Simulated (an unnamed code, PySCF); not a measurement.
Molecule: C₃H₈BO (charge -1, singlet). It need not be the lowest isomer of its formula. Whether it binds its extra electron was not tested at this geometry. 
Coordinates optimised at B3LYP-D3(BJ)/def2-TZVP (unnamed code):
```
B
O 1 1.4441
C 2 1.3917 1 117.90
H 3 1.0984 2 109.02 1 -180.00
H 3 1.1013 4 108.42 2 -122.25
H 3 1.1013 4 108.42 5 -115.50
C 1 1.4586 2 124.90 3 0.00
H 7 1.0893 1 125.49 2 0.00
H 7 1.0895 8 113.10 1 180.00
C 1 1.6099 2 110.17 3 180.00
H 10 1.0946 1 111.87 2 -180.00
H 10 1.0991 11 107.60 1 123.10
H 10 1.0991 11 107.60 12 113.80
```
Charge -1, spin multiplicity 1.

Total electronic energies in hartree. Valence correlation only, unless marked. No spin-orbit coupling. Non-relativistic. 

| level | program | energy (Eh) |
|---|---|---|
| PBE-D3(BJ)/def2-TZVPD | unnamed code + dftd3 | (withheld) |
| B97M-V/def2-TZVPD | unnamed code | -219.32643 |
| PBE0-D4/def2-TZVP | unnamed code + dftd4 | -219.07055 |
| PBE0/def2-QZVPP | unnamed code | -219.08053 |
| BHLYP-D3(BJ)/def2-TZVPD | unnamed code + dftd3 | (withheld) |
| TPSSh-D3(BJ)/def2-TZVPD | PySCF + dftd3 | -219.36044 |
| TPSSh-D4/def2-TZVPD | PySCF + dftd4 | -219.36264 |
| r2SCAN0-D4/def2-TZVPD | unnamed code + dftd4 | -219.18266 |
| M06-2X/def2-TZVPD | PySCF | (withheld) |
| B2PLYP-D4/def2-TZVPD | unnamed code + dftd4 | -219.14581 |
| B2PLYP/def2-TZVPD | unnamed code | -219.13918 |
| PBE-QIDH/def2-TZVPD | unnamed code | -219.02983 |
| RI-MP2/cc-pVQZ | unnamed code | -218.85977 |
| CCSD/cc-pwCVTZ | unnamed code | -218.83684 |

Q: Some entries are withheld; supply them.

A: 
- PBE-D3(BJ)/def2-TZVPD, energy (Eh): -219.04959
- BHLYP-D3(BJ)/def2-TZVPD, energy (Eh): -219.21462
- M06-2X/def2-TZVPD, energy (Eh): -219.23635
